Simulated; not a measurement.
Reactions of `[SiH3][SnH3]`.

Gas-phase electronic energies from the program, PBE0-D4/def2-TZVP geometries. CBS: MP2 limit from def2 TZ/QZ plus the TZ coupled-cluster correction, frozen cores. This one scheme is used for every species. DFT in def2-TZVPP. Elements past krypton have def2 core potentials. For Ge, Sb, Sn outer-core shells are correlated without core-valence functions, which leaves a few kJ/mol of doubt a bond. Scalar relativity is left out up to krypton. One conformer a species, not always the lowest.

```json
{"reaction": "`[SiH3][SnH3]` + CH₃OH → `C[O][SnH3]` + SiH₄", "PBE0-D4 (kJ/mol)": "28", "CCSD(T)/CBS(def2) (kJ/mol)": "13"}
{"reaction": "`[SiH3][SnH3]` + `CCC(N)CN` → `CC[SiH2][SnH3]` + `NCCN`", "PBE0-D4 (kJ/mol)": "-21", "CCSD(T)/CBS(def2) (kJ/mol)": "-19"}
{"reaction": "`[SiH3][SnH3]` + `C[O][SbH][NH2]` → `[NH2][SnH3]` + `C[O][SbH][SiH3]`", "PBE0-D4 (kJ/mol)": "21", "CCSD(T)/CBS(def2) (kJ/mol)": "19"}
{"reaction": "`[SiH3][SnH3]` + `OBO` → `OB[O][SnH3]` + SiH₄", "PBE0-D4 (kJ/mol)": "13", "CCSD(T)/CBS(def2) (kJ/mol)": "-4"}
{"reaction": "`[SiH3][SnH3]` + `CC([SiH3])CCl` → `ClC[SiH2][SnH3]` + `CC[SiH3]`", "PBE0-D4 (kJ/mol)": "-22", "CCSD(T)/CBS(def2) (kJ/mol)": "-23"}
{"reaction": "`[SiH3][SnH3]` + `B[N]([GeH3])C=C` → `C=C[SiH2][SnH3]` + `B[NH][GeH3]`", "PBE0-D4 (kJ/mol)": "-31", "CCSD(T)/CBS(def2) (kJ/mol)": "-35"}
{"reaction": "`[SiH3][SnH3]` + `[SiH3]NP` → `[SiH3][NH][SnH2][SiH3]` + PH₃", "PBE0-D4 (kJ/mol)": "-17", "CCSD(T)/CBS(def2) (kJ/mol)": "-28"}
{"reaction": "`[SiH3][SnH3]` + `COB(O)F` → `OB(F)O[SiH3]` + `[CH3][SnH3]`", "PBE0-D4 (kJ/mol)": "-122", "CCSD(T)/CBS(def2) (kJ/mol)": "-142"}
{"reaction": "`[SiH3][SnH3]` + `NCS` → `[SiH3]NCS` + `[SnH4]`", "PBE0-D4 (kJ/mol)": "-13", "CCSD(T)/CBS(def2) (kJ/mol)": "-18"}
{"reaction": "`[SiH3][SnH3]` + `F[SiH2]P[SiH3]` → `[SiH3]P[SiH3]` + `F[SiH2][SnH3]`", "PBE0-D4 (kJ/mol)": "11", "CCSD(T)/CBS(def2) (kJ/mol)": "11"}
```

Largest T1 diagnostic: 0.014, for `OB[O][SnH3]`.

Wall-clock times of runs on species here (4 to 18 atoms): PBE0-D4/def2-TZVPP single point (30 runs), 0.45 to 9 s each on 2 to 4 threads, plus one NVIDIA H100 GPU for 3 of the runs; PBE0-D4/def2-TZVP vibrational analysis (20 runs), 8.5 s to 4.2 min each on 2 to 4 threads. They ran on various AMD EPYC, Arm Neoverse and Intel Xeon processors (where recorded). Some hosts and some GPUs were shared, so the times are rough. The program was a development build.
